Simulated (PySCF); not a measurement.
A PySCF script (with the pyscf-properties extension) for the NMR shieldings of SMILES C[N+](C)(C)[AlH2-][O][SiH3], C₃H₁₄AlNOSi, on a GFN2-xTB geometry:

```python
import basis_set_exchange as bse
import numpy as np
from pyscf import gto, dft
from pyscf.prop import nmr

atoms = """
C    -0.964348    1.320106   -0.386911
N    -0.936229   -0.110447   -0.132954
C    -0.834178   -0.386099    1.290277
C    -2.121619   -0.743406   -0.685353
Al    0.665749   -0.952314   -1.124972
O     1.968876   -0.147763   -0.403665
Si    3.231835    0.604217    0.273803
H    -0.938669    1.483563   -1.464716
H    -0.075688    1.777368    0.045559
H    -1.860694    1.788949    0.033931
H     0.060565    0.094236    1.683573
H    -0.730628   -1.462248    1.431226
H    -1.713892   -0.028389    1.837001
H    -2.155148   -0.557662   -1.757638
H    -2.050684   -1.819327   -0.534378
H    -3.038440   -0.367324   -0.219459
H     0.465209   -2.437670   -0.705413
H     0.316918   -0.511268   -2.576532
H     3.174713    2.011939   -0.135306
H     3.063146    0.504970    1.730591
H     4.464288   -0.044488   -0.168041
"""
names = dict.fromkeys(["C", "N", "Al", "O", "Si", "H"], "pcSseg-1")
basis = {el: gto.basis.parse(bse.get_basis(n, elements=[el], fmt="nwchem")) for el, n in names.items()}
mol = gto.M(atom=atoms, basis=basis, charge=0, verbose=0)
mf = dft.RKS(mol, xc="PBE0")
mf.grids.level = 2
mf.grids.alignment = dft.numint.BLKSIZE   # the property module wants whole blocks of grid points
mf.conv_tol = 1e-9
mf.kernel()

calc = nmr.RKS(mf)   # GIAO
C = mf.mo_coeff
Co = C[:, mf.mo_occ > 0]
resp = mf.gen_response(singlet=True, hermi=2)
def vind(x):   # induced exchange potential for any number of trial vectors
    d = np.einsum("pi,xij,qj->xpq", C, 2 * x.reshape(-1, C.shape[1], Co.shape[1]), Co, optimize=True)
    return np.einsum("xpq,pi,qj->xij", resp(d - d.transpose(0, 2, 1)), C, Co, optimize=True).ravel()
mo1, _ = nmr.rhf.solve_mo1(calc, with_cphf=vind)
sigma = calc.kernel(mo1)
for i, s in enumerate(sigma):   # ppm
    print("%2d %-2s %9.2f" % (i, mol.atom_pure_symbol(i), np.trace(s) / 3))
```

Question: What are the results?

Answer: 
```
 0 C     139.87
 1 N     226.70
 2 C     139.97
 3 C     142.63
 4 Al    434.85
 5 O     312.98
 6 Si    397.80
 7 H      28.85
 8 H      28.87
 9 H      29.67
10 H      28.82
11 H      28.88
12 H      29.67
13 H      28.99
14 H      28.97
15 H      29.83
16 H      27.92
17 H      27.92
18 H      26.42
19 H      26.41
20 H      26.43
```

These numbers come from an equivalent density-fitted implementation of the same equations, which agrees with the script to about 0.01 ppm for H and up to a few tenths of a ppm for heavy atoms, so last digits may differ.

Size and cost of the density-fitted run: 203 basis functions, 85 s wall time on 1 thread of an Arm Neoverse N1, shared host; peak memory 0.93 GiB.
